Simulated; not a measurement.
Reactions of C3H5AlO2, SMILES `C#CO[CH2][AlH][OH]`.

Program: an electronic-structure code. Geometries: PBE0-D4/def2-TZVP. ΔE: electronic, gas phase. CCSD(T)/CBS adds triple-zeta CCSD(T) − MP2 to the extrapolated MP2 energy (def2 sets, frozen cores). This one scheme is used for every species. One conformer a species, not always the lowest.

Task: Order these by ΔE at CCSD(T)/CBS, lowest first. (An estimate is asked.)
A. `C#CO[CH2][AlH][OH]` + H₂ → `[CH3][AlH][OH]` + `C#CO`
B. `C#CO[CH2][AlH][OH]` + CH₃NH₂ → `C[NH][AlH][OH]` + `C#COC`
C. `C#CO[CH2][AlH][OH]` + `CF` → `[OH][AlH][CH2]F` + `C#COC`
D. `C#CO[CH2][AlH][OH]` + `O[SiH2]F` → `[OH][AlH][CH2]O[SiH2]F` + `C#CO`
E. `C#CO[CH2][AlH][OH]` + H₂S → `[OH][AlH][SH]` + `C#COC`

Result: E (-105.3 kJ/mol), A (-94.2 kJ/mol), B (-80.5 kJ/mol), C (+34.3 kJ/mol), D (+48.9 kJ/mol).

Largest T1 diagnostic: 0.014, for `C#CO[CH2][AlH][OH]`.

Wall-clock times of runs on species here: PBE0-D4/def2-TZVP vibrational analysis (11 runs), 0.15 s to 2.5 min each. They ran on 2 to 4 threads of Arm Neoverse V1 or Arm Neoverse V2 (where recorded). Some shared hosts; development build.
